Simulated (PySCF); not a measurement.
[Pt(PMe3)Cl3]-, C3H9Cl3PPt (charge -1 and singlet state).
Bonds: Pt1–P2, Pt1–Cl15, Pt1–Cl16, Pt1–Cl17, P2–C3, P2–C4, P2–C5. Hydrogens: H6, H7, H8 on C3; H9, H10, H11 on C4; H12, H13, H14 on C5.

Method: PySCF, PBE0-D3(BJ)/def2-SVP geometry optimisation, gas phase, def2 core potentials past Kr; density fitting, grid level 1; the optimiser is geomeTRIC in internal coordinates, started from a GFN2-xTB structure with every atom displaced at random (about 0.03 Å).

Step 0: E = -53332.1413 eV
```
atom  x, y, z in Å  |  force x, y, z in eV/Å
Pt1    -2.2027   -0.1085    0.0046   -0.135   2.552   0.183
P2     -0.0203   -0.0649   -0.0156    1.532   0.264   0.551
C3      0.7299    0.8809   -1.3964    2.560  -0.344   1.817
C4      0.8658    0.7480    1.4449   -9.647  -0.150   1.723
C5      0.8988   -1.6618   -0.1153   -1.915   0.321   1.012
H6      1.8628    0.9182   -1.2633   -0.995  -0.212   0.011
H7      0.4212    1.8944   -1.3470   -0.903   1.230  -0.069
H8      0.5727    0.4431   -2.3363   -0.710  -0.746  -1.727
H9      0.3594    1.7662    1.5896    0.851  -1.047  -0.477
H10     0.4792    0.1749    2.3775    0.847   0.627  -1.322
H11     1.8254    0.7634    1.3886    7.004   0.159  -0.518
H12     0.6147   -2.2546    0.7777   -0.175  -0.014  -0.470
H13     0.5386   -2.1311   -1.0247    0.191  -0.532  -0.296
H14     1.9351   -1.4726   -0.0392    1.693   0.212  -0.384
Cl15   -2.0337    2.2520    0.0626    0.211   0.274   0.067
Cl16   -4.5335    0.1513    0.0288   -0.317  -0.230  -0.017
Cl17   -2.3419   -2.2993   -0.0765   -0.091  -2.362  -0.083
```

Q: Estimate the geometry and energy of step 1. (The exact step hangs on the optimiser's Hessian estimate; all steps are aligned on step 0, rigid shifts and turns removed.)

A: E = -53333.1082 eV, largest force 0.899 eV/Å
```
atom  x, y, z in Å  |  force x, y, z in eV/Å
Pt1    -2.1988   -0.0672    0.0157   -0.114   0.382   0.033
P2      0.0010   -0.0491    0.0005    0.653  -0.255  -0.105
C3      0.7497    0.8898   -1.3812    0.477   0.050   0.012
C4      0.7878    0.7585    1.4501   -0.859  -0.231   0.128
C5      0.8973   -1.6549   -0.0933   -0.279   0.298   0.296
H6      1.8485    0.9313   -1.2566   -0.095  -0.056  -0.005
H7      0.3532    1.9141   -1.3435   -0.180  -0.096  -0.083
H8      0.5294    0.4156   -2.3480   -0.170   0.046   0.028
H9      0.3163    1.7474    1.5216    0.197   0.172  -0.125
H10     0.4396    0.2131    2.3390    0.227  -0.127   0.076
H11     1.8779    0.7881    1.3873    0.234   0.051   0.002
H12     0.5866   -2.2579    0.7709   -0.070  -0.085  -0.059
H13     0.5747   -2.1749   -1.0037    0.106  -0.083  -0.019
H14     1.9836   -1.4868   -0.0457    0.037  -0.045  -0.194
Cl15   -1.8357    2.2921    0.1552   -0.350   0.038   0.021
Cl16   -4.5595    0.1194    0.0221    0.066   0.042   0.009
Cl17   -2.3803   -2.3791   -0.1301    0.121  -0.100  -0.014
```

The energy changes by -0.9668 eV. The first-order estimate −F·Δx gives -1.9974 eV and the mean of the old and new forces, exact on a quadratic surface, -1.0321 eV. The step makes an angle of 63° with the force vector and moves no atom by more than 0.222 Å.

What follows is the cost of the whole optimisation. Hardware: an Arm Neoverse V2 with one thread (shared host). Cost: 3.0 min, 0.92 GiB resident at most.
